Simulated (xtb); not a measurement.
Here is a job for xtb.
```
$ xtb mol.xyz --gfn 1 --uhf 1 --ohess --json

# file mol.xyz
8

C      0.03125258     1.18191608    -0.33854728
O      0.24457802     0.10933479     0.47247031
C     -0.15594763    -1.13288175    -0.04057529
H      0.25141382     2.12178844     0.12572380
H     -0.68830879     1.10700708    -1.13482660
H      0.02617298    -1.87049463     0.73935228
H     -1.22049242    -1.13034851    -0.30195112
H      0.42276052    -1.39683663    -0.93332548
```

Q: Estimate the total energy at the end of the optimisation that xtb with GFN1-xTB returns for this input.

A: -11.5352 Eh

Q: Estimate the harmonic frequencies (imaginary ones negative) that GFN1-xTB returns for this input.

A: 108, 224, 391, 632, 1002, 1112, 1162, 1234, 1309, 1394, 1432, 1459, 1472, 2967, 2984, 3056, 3070, 3158 cm⁻¹

Q: Give the zero-point energy at the level GFN1-xTB.

A: 40.3 kcal/mol
